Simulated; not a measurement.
Input (PBE0/def2-SVP):

Input:
```yaml
crystal:
  periodic: [false, false, false]
  atoms:
    - {symbol: C, position_ang: [-1.02295599, 0.16202151, -0.18222466]}
    - {symbol: S, position_ang: [0.50216921, -0.03524627, 0.06037744]}
    - {symbol: H, position_ang: [-1.89697145, -0.40818871, 0.12730887]}
basis:
  gaussian:
    orbitals: def2-SVP
hamiltonian:
  xc: {name: PBE0}
magnetization: {spin_polarized: true, initial_magnetization: 1}
```

End of the output:

```
integrals: 0.01 GiB planned
359 factors; integrals over basis functions are off by at most 1.2e-3 eV
mean field: 0.10 GiB planned
mean field evaluation 1: about -11873.3878 eV, gradient 2.5e1 eV
mean field evaluation 2: about -11865.8106 eV, gradient 4.2e1 eV
mean field evaluation 4: about -11876.6438 eV, gradient 1.1e0 eV
mean field evaluation 8: about -11876.7069 eV, gradient 7.6e-2 eV
mean field evaluation 16: about -11876.7072 eV, gradient 4.9e-4 eV
mean field -11876.70724927 eV, -436.4609410894 hartree, gradient 2.9e-5 eV, S^2 0.756058; 1 other end points of the search recorded, 0 dependent functions left out
reference -11876.70726193 eV, -436.4609415544 hartree; 12, 11 occupied and 25, 26 virtual orbitals, 359 factors
Total energy: -11876.70726193 eV, -436.4609415544 hartree
```
